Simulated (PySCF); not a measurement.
Species: C2H11NSi3.
Bonds: Si1–N2, N2–Si3, Si3–C4, C4–Si5, Si5–C6, Si3–C6. Hydrogens: H7, H8, H9 on Si1; H10 on N2; H11 on Si3; H12, H13 on C4; H14, H15 on Si5; H16, H17 on C6.

Definitions: NICS(0) = −σiso at the ring centroid; NICS(1) = −σiso and NICS(1)zz = −σzz at ±1 Å along the ring normal z. Level: GIAO PBE0/pcSseg-1 (PySCF, non-relativistic, gas phase) on the PBE0-D3(BJ)/def2-SVP geometry, one conformer.

Ring bond lengths (Å), with Mayer bond orders in brackets: Si3–C4 1.901 (0.91), C4–Si5 1.905 (0.91), Si5–C6 1.903 (0.92), C6–Si3 1.906 (0.88).

**Question.** Give the NICS values of each ring in ppm.

**Answer.** 
| ring | type | NICS(0) | NICS(1), two faces | NICS(1)zz, two faces | rms pucker (Å) | centre to ring atoms, mean (Å) |
| --- | --- | --- | --- | --- | --- | --- |
| Si3–C4–Si5–C6 | 4-membered ring with 2 Si; formal bonds all single | -0.8 | -2.1 / -1.0 | 1.8 / 3.0 | 0.04 | 1.35 |

**Question.** What can be read from them?

**Answer.** 
- Si3–C4–Si5–C6: mean NICS(1)zz 2.4 ppm, near zero. Si3, C4, Si5, C6 have four or more neighbours, and the NICS criterion for π rings isn't applied.

**Question.** What is the mean of the two in-plane components of NICS at the second NICS(1) probe listed for ring Si3–C4–Si5–C6, 1 Å off the ring?

**Answer.** The isotropic value is a third of the trace: (3 × -1.0 − (3.0))/2 = -3.0 ppm.

**Question.** How shielded are the nuclei of the rings and their hydrogens (means over atoms taken as equivalent)?

**Answer.** 
```tsv
atoms	environment	σ isotropic (ppm)
Si3	SiH silicon	351.5
C4 (×2)	sp3 carbon bound to silicon	182.8
Si5	SiH2 silicon	391.7
H11	Si–H hydrogen	25.83
H12 (×2)	methylene hydrogen	30.68
H13 (×2)	methylene hydrogen	30.55
H14	Si–H hydrogen	26.39
H15	Si–H hydrogen	26.49
```

**Question.** How do the values depend on the level or the medium?

**Answer.** 
| level | NICS(0), Si3–C4–Si5–C6 | mean NICS(1)zz, Si3–C4–Si5–C6 |
| --- | --- | --- |
| PBE0/pcSseg-1, gas | -0.8 | 2.4 |
| mPW1PW91/pcSseg-1, gas | -0.8 | 2.4 |
| PBE0/pcSseg-1, IEF-PCM acetone | -0.8 | 2.5 |
| PBE0/pcSseg-1, IEF-PCM chloroform | -0.8 | 2.5 |

The geometry is the same throughout; the continuum's cavity takes Bondi-type radii × 1.2.

The values belong to the conformer `[SiH3:1][NH:2][SiH:3]1[CH2:4][SiH2:5][CH2:6]1`: Si1–N2–Si3–C4 -28°.

Wall time of the runs with 17 atoms in the input: mPW1PW91/pcSseg-1 NMR shielding, 42 s; PBE0/pcSseg-1 NMR shielding (3 runs), 45 s each. They ran on one thread of Arm Neoverse N1. Each time covers all that its run computed. The hosts were shared with other jobs, which can slow a run.
